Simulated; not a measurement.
Kinetic energies: the exact non-interacting value of the Kohn-Sham orbitals and orbital-free approximations, as 100 (|E| - |E exact|)/|E exact|, negative where the magnitude is too small. Species: Am2+ [Rn] 5f7; Ag37+ [Ne]. Calculated with a radial shooting solver on a logarithmic mesh with Libxc functionals: non-relativistic Kohn-Sham, exchange-only PBE, spin-polarised, spherical densities, point nucleus. Every spin shell is full or empty, so the densities are truly spherical. Functionals are evaluated on that one density, not self-consistently.

| functional | Am2+ | Ag37+ |
|---|---|---|
| exact (hartree) | 27693.8 | 4020.58 |
| Thomas-Fermi | -4.35 | -6.06 |
| von Weizsacker | -66.59 | -43.95 |
| TF + vW | +29.06 | +49.99 |
| TF + vW/9 | -0.64 | +0.17 |
| APBEK | +0.06 | +0.87 |
| Perdew 92 | -0.63 | +0.18 |
| Pearson | -0.77 | -0.76 |
| LKT | +14.93 | +28.84 |
| PG1 | +11.62 | +23.61 |
| DePristo-Kress | -0.19 | +0.84 |

Run times: of two timed runs behind this, the shorter took 0.13 s of wall time and the longer 0.47 s, on one thread (processor not recorded).
